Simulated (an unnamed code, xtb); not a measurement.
## Ranking isomers of C4H8F2S

7 gas-phase structures of C4H8F2S, from a drawn sample of its isomers (lower ones may exist). Each was relaxed with GFN2-xTB; where two conformers were screened, the lower at r2SCAN-D4/def2-SVP is listed:

A. `CC(C)(S)C(F)F`, a singlet
B. `C[C@H](S)C(C)(F)F`, a singlet
C. `CS[C@H](C)C(F)F`, a singlet
D. `CSCCC(F)F`, a singlet
E. `FC(F)CCCS`, a singlet
F. `CSCC(C)(F)F`, a singlet
G. `CCSCC(F)F`, a singlet

Q: Estimate their order in r2SCAN-D4/def2-SVP energy at these geometries, lowest first.

A: Calculated order at r2SCAN-D4/def2-SVP: B (0.0), A (3.9), F (4.6), E (8.4), C (9.8), G (11.6), D (11.6) kcal/mol. Less than 1 kcal/mol parts A and F; G and D, so the order within those pairs means little.

Energies above the lowest of each column, in kcal/mol; the last columns are at B3LYP/def2-SVP geometries and were run for some of them only (a dash: not run or not comparable):

```csv
structure,GFN2-xTB,HF/STO-3G,r2SCAN-D4/def2-SVP,B3LYP/def2-SVP,CCSD(T)/def2-SVP + ΔMP2/def2-TZVPP
B,0.0,3.2,0.0,0.0,0.0
A,2.5,8.1,3.9,4.8,2.7
F,4.7,0.0,4.6,2.9,2.8
E,4.5,7.8,8.4,6.0,6.3
C,8.4,5.1,9.8,–,–
G,9.0,6.2,11.6,–,–
D,8.3,4.9,11.6,–,–
```

CCSD(T)/def2-SVP + ΔMP2/def2-TZVPP puts B lowest of those it was run on; HF/STO-3G picks F. Some further structures that were screened fall inside this span and aren't listed. Flexible structures stand in one conformer each, not always the lowest. Frequencies (GFN2-xTB) were run for A, B, E, F alone. The ΔMP2 step shifts differences by up to 3.2 kcal/mol, which makes them less sure. ΔMP2 is the change of the MP2 energy from the smaller to the larger basis.

Over these structures GFN2-xTB departs from r2SCAN-D4/def2-SVP by 1.3 kcal/mol on average once a common shift is removed. The r2SCAN-D4/def2-SVP energy: about 1.7 s on a shared host (unnamed code).

Hardware for the timed runs behind this: 4 threads of Arm Neoverse V2. The machines were shared, and the unnamed code was a development build.
